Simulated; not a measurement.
A set of 12 reactions (group exchange), with CCSD(T)/CBS values in kJ/mol:

| reaction | ΔE |
| --- | --- |
| `CCN([SiH3])c1ccccc1` + `[CH2]1[S][GeH2]1` → `[SiH3][GeH]1[CH2][S]1` + `CCNc1ccccc1` | 11.2 |
| `OC1=C([SiH2]Cl)C1` + `[F][AlH2]` → `[F][AlH][SiH2]Cl` + `OC1=CC1` | 39.2 |
| `C[NH][GeH2][NH]C` + `OC(S)S` → `C[NH][GeH2][OH]` + `CNC(S)S` | -51.4 |
| `C[SiH2][GaH][Br]` + `C#C[SiH3]` → `C#C[SiH2][SiH2]C` + `[GaH2][Br]` | 24.0 |
| `C[SiH2][GaH][Br]` + `OCF` → `C[SiH2][GaH][CH](O)F` + HBr | 182.0 |
| `C[Si]C(C)C` + `CCC(C)(C)C(C)=O` → `CC[Si]C` + `CC(=O)C(C)(C)C(C)C` | -1.9 |
| `S[SiH](Cl)[SeH]` + `C[SiH3]` → `[SiH3]C[SeH]` + `S[SiH2]Cl` | 114.9 |
| `C#CC(C)[SiH3]` + `CO[CH](Cl)[InH2]` → `[SiH3][CH](Cl)[InH2]` + `C#CC(C)OC` | -26.2 |
| `C/C=C(/C)F` + `[OH][AlH][SiH3]` → `C[SiH2][AlH][OH]` + `C=C(C)F` | -27.6 |
| `B[Se][GeH3]` + `[NH2][SnH3]` → `[BH2][SnH2][NH2]` + `[GeH3][SeH]` | 102.2 |
| `[F][Ga]([F])[CH2][SeH]` + `C=C(C)CO` → `C=C([SeH])CO` + `C[CH2][Ga]([F])[F]` | 9.5 |
| `N[Si](O)(S)S` + CH₄ → `C[Si](N)(O)S` + H₂S | 66.7 |

Calculated with an electronic-structure code (gas phase, PBE0-D4/def2-TZVP geometries, no zero-point term in ΔE). CCSD(T)/CBS is the MP2 limit (def2-TZVPP, def2-QZVPP) plus CCSD(T) − MP2 in def2-TZVPP, frozen cores. This one scheme is used for every species. Functionals use def2-TZVPP. B3LYP here is the variant with VWN-RPA as its local correlation; programs differ in this. def2 core potentials past Kr. For Br, Ga, Ge, In, Se, Sn outer-core shells are correlated without core-valence functions, which leaves a few kJ/mol of doubt a bond. Scalar relativity is left out up to krypton. Each species was taken in one conformer, which may not be the lowest. Close contacts that the SMILES don't draw, and that count in the energies: In···Cl 2.96 Å in `CO[CH](Cl)[InH2]`; In···Cl 2.92 Å in `[SiH3][CH](Cl)[InH2]`.

Question: Give the mean, mean absolute and largest difference (level minus CCSD(T)/CBS, kJ/mol) for: PBE-D4, PBE0-D4, B3LYP-D4, ωB97M-V, B2PLYP, PBE, B3LYP, HF/def2-TZVPP, SCS-MP2/def2-TZVPP, CCSD/def2-TZVPP, CCSD(T)/def2-TZVPP, HF/def2-QZVPP, MP2/def2-QZVPP, SCS-MP2/def2-QZVPP. (Estimate.)

Answer: The calculation gave: 
| level | mean | mean absolute | largest |
| --- | --- | --- | --- |
| PBE-D4 | -0.6 | 6.0 | -15.4 |
| PBE0-D4 | 0.2 | 4.4 | -11.2 |
| B3LYP-D4 | 1.1 | 1.8 | 7.6 |
| ωB97M-V | 0.6 | 1.6 | 4.6 |
| B2PLYP | 0.8 | 2.2 | -5.5 |
| PBE | -1.5 | 6.6 | -23.8 |
| B3LYP | -0.4 | 3.8 | -15.6 |
| HF/def2-TZVPP | 2.1 | 7.1 | 31.2 |
| SCS-MP2/def2-TZVPP | 1.5 | 3.2 | 10.2 |
| CCSD/def2-TZVPP | -0.5 | 2.0 | -6.4 |
| CCSD(T)/def2-TZVPP | -0.1 | 1.8 | -6.0 |
| HF/def2-QZVPP | 1.8 | 7.2 | 31.0 |
| MP2/def2-QZVPP | 2.4 | 3.9 | 12.3 |
| SCS-MP2/def2-QZVPP | 1.4 | 2.8 | 9.8 |

The largest T1 diagnostic in the set is 0.014, for `[OH][AlH][SiH3]` (customary mark 0.02).

CCSD(T)/CBS is a level of theory with its own doubt, and the functionals carry their triple-zeta basis error, so these figures describe this set and don't rank the functionals.

Wall-clock times of runs on species here (2 to 25 atoms): PBE-D4/def2-TZVPP single point (47 runs), 0.2 to 16 s each on 2 to 4 threads, plus one NVIDIA H100 GPU for 6 of the runs; B3LYP-D4/def2-TZVPP single point (47 runs), 0.25 to 14 s each on 2 to 4 threads, plus one NVIDIA H100 GPU for 6 of the runs; B97M-V/def2-TZVPP single point (41 runs), 0.55 to 14 s each on 2 to 4 threads, plus one NVIDIA H100 GPU for 5 of the runs; wB97M-V/def2-TZVPP single point (47 runs), 0.7 to 39 s each on 2 to 4 threads, plus one NVIDIA H100 GPU for 6 of the runs; PBE0-D4/def2-TZVP relaxation (47 runs), 0.6 s to 1.8 min each on 2 to 4 threads, plus one NVIDIA H100 GPU for 6 of the runs; PBE0-D4/def2-TZVP vibrational analysis (37 runs), 1.7 s to 4.3 min each on 2 to 4 threads, plus one NVIDIA H100 GPU for one of the runs. They ran on various AMD EPYC, Arm Neoverse and Intel Xeon processors (where recorded). Some hosts and some GPUs were shared, so the times are rough. The program was a development build.
